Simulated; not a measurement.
Conformer energy: PBE against B3LYP (VWN5) for 13 period-3 main-group species (kcal/mol; each level at its own relaxed geometries; where no basis is named, def2-TZVP; DFT functionals carry a dispersion term only where D3 is named).

```json
[
 {"species": "H6O2Si2 (SMILES O[SiH2][SiH2]O), singlet", "quantity": "O[SiH2][SiH2]O (C1) above O[SiH2][SiH2]O (C1) [sorted bond angles differing by up to 8°; O–Si–Si–O torsions 63° against 45°]", "PBE": "-0.2", "B3LYP (VWN5)": "0.8", "PBE − B3LYP (VWN5)": "-1.0"},
 {"species": "Si(OH)4 (SMILES O[Si](O)(O)O), singlet", "quantity": "O[Si](O)(O)O (S4) above O[Si](O)(O)O (S4) [another conformation or arrangement]", "PBE": "1.8", "B3LYP (VWN5)": "2.1", "PBE − B3LYP (VWN5)": "-0.3"},
 {"species": "F2H4OSi2 (SMILES O[Si@@H](F)[SiH2]F), singlet", "quantity": "O[Si@@H](F)[SiH2]F (C1) above O[Si@@H](F)[SiH2]F (C1) [another conformation, H–O–Si–Si torsions 48° against 167°]", "PBE": "-0.1", "B3LYP (VWN5)": "0.2", "PBE − B3LYP (VWN5)": "-0.3"},
 {"species": "C2H10OSi2 (SMILES C[C@@H]([SiH3])[SiH2]O), singlet", "quantity": "C[C@@H]([SiH3])[SiH2]O (C1) above C[C@@H]([SiH3])[SiH2]O (C1) [another conformation, O–Si–C–Si torsions 178° against 52°]", "PBE": "0.0", "B3LYP (VWN5)": "0.2", "PBE − B3LYP (VWN5)": "-0.2"},
 {"species": "H8O2Si3 (SMILES O[Si](O)([SiH3])[SiH3]), singlet", "quantity": "O[Si](O)([SiH3])[SiH3] (Cs) above O[Si](O)([SiH3])[SiH3] (C2) [another conformation or arrangement]", "PBE": "1.1", "B3LYP (VWN5)": "1.2", "PBE − B3LYP (VWN5)": "-0.1"},
 {"species": "CH8OSi2 (SMILES OC[SiH2][SiH3]), singlet", "quantity": "OC[SiH2][SiH3] (Cs) above OC[SiH2][SiH3] (C1) [another conformation, O–C–Si–Si torsions 180° against 53°]", "PBE": "0.3", "B3LYP (VWN5)": "0.4", "PBE − B3LYP (VWN5)": "-0.1"},
 {"species": "C2H8OSi (SMILES CO[SiH2]C), singlet", "quantity": "CO[SiH2]C (C1) above CO[SiH2]C (Cs) [another conformation, C–O–Si–C torsions 70° against 180°]", "PBE": "0.6", "B3LYP (VWN5)": "0.7", "PBE − B3LYP (VWN5)": "-0.1"},
 {"species": "C2H6Cl2Si (SMILES C[Si@H](Cl)CCl), singlet", "quantity": "C[Si@H](Cl)CCl (C1) above C[Si@H](Cl)CCl (C1) [another conformation, C–Si–C–Cl torsions 174° against 63°]", "PBE": "1.6", "B3LYP (VWN5)": "1.6", "PBE − B3LYP (VWN5)": "0.0"},
 {"species": "CH6F2Si2 (SMILES FC[SiH2][SiH2]F), singlet", "quantity": "FC[SiH2][SiH2]F (C1) above FC[SiH2][SiH2]F (C1) [another conformation, C–Si–Si–F torsions 74° against 58°]", "PBE": "0.5", "B3LYP (VWN5)": "0.6", "PBE − B3LYP (VWN5)": "0.0"},
 {"species": "Al2H4O3 (SMILES [OH][Al]([OH])[O][AlH2]), singlet", "quantity": "[OH][Al]([OH])[O][AlH2] (C2v) above [OH][Al]([OH])[O][AlH2] (Cs) [sorted bond angles differing by up to 8°]", "PBE": "0.8", "B3LYP (VWN5)": "0.8", "PBE − B3LYP (VWN5)": "0.0"},
 {"species": "H8O3Si3 (SMILES O[SiH](O)[Si@H](O)[SiH3]), singlet", "quantity": "O[SiH](O)[Si@H](O)[SiH3] (C1) above O[SiH](O)[Si@H](O)[SiH3] (C1) [another conformation, H–O–Si–Si torsions 37/154/160/166° against 25/44/151/172°]", "PBE": "1.5", "B3LYP (VWN5)": "1.2", "PBE − B3LYP (VWN5)": "+0.3"},
 {"species": "H6S2Si2 (SMILES S[SiH2][SiH2]S), singlet", "quantity": "S[SiH2][SiH2]S (Ci) above S[SiH2][SiH2]S (C1) [another conformation, S–Si–Si–S torsions 180° against 56°]", "PBE": "0.5", "B3LYP (VWN5)": "0.1", "PBE − B3LYP (VWN5)": "+0.4"},
 {"species": "Cl2H4O2Si2 (SMILES O[Si@H](Cl)[Si@H](O)Cl), singlet", "quantity": "O[Si@H](Cl)[Si@H](O)Cl (C1) above O[Si@H](Cl)[Si@H](O)Cl (C2) [sorted bond angles differing by up to 9°; O–Si–Si–O torsions 31° against 153°]", "PBE": "1.2", "B3LYP (VWN5)": "0.6", "PBE − B3LYP (VWN5)": "+0.6"}
]
```

Over these rows PBE lies above B3LYP (VWN5) in 3 and below it in 7. Mean signed difference -0.06 kcal/mol (median -0.05), mean absolute 0.26 kcal/mol. Range: -1.0 (H6O2Si2 (SMILES O[SiH2][SiH2]O), singlet) to +0.6 (Cl2H4O2Si2 (SMILES O[Si@H](Cl)[Si@H](O)Cl), singlet); nearest: C2H6Cl2Si (SMILES C[Si@H](Cl)CCl), singlet; CH6F2Si2 (SMILES FC[SiH2][SiH2]F), singlet; Al2H4O3 (SMILES [OH][Al]([OH])[O][AlH2]), singlet.

Energies are electronic, between relaxed structures, without zero-point terms. B3LYP (VWN5) is itself an approximate functional, so these are differences between two approximations. How the rows were picked: each rests on the lowest structure that B3LYP (VWN5) found for a species, and only if it has the bonds drawn (isomer and cluster sets apart). 54 such values of this class stand on points that pass the checks (modes over 15 cm⁻¹, clear bonding, no singlet with degenerate open orbitals and, where defined, T1 under 0.022 for singlets or 0.03 for open shells and <S²> within 0.1 of the pure value); species with a large T1 in CCSD(T) are not taken. For 43 of them PBE reaches like points (same bonds, angles within 12°, torsions within 30°, angle sums at three-coordinate atoms within 8°) that pass too; the other 11 are left out, so the spread may be understated. These 13, one a species, are a random draw from those not tabulated elsewhere. Differences are taken before rounding.
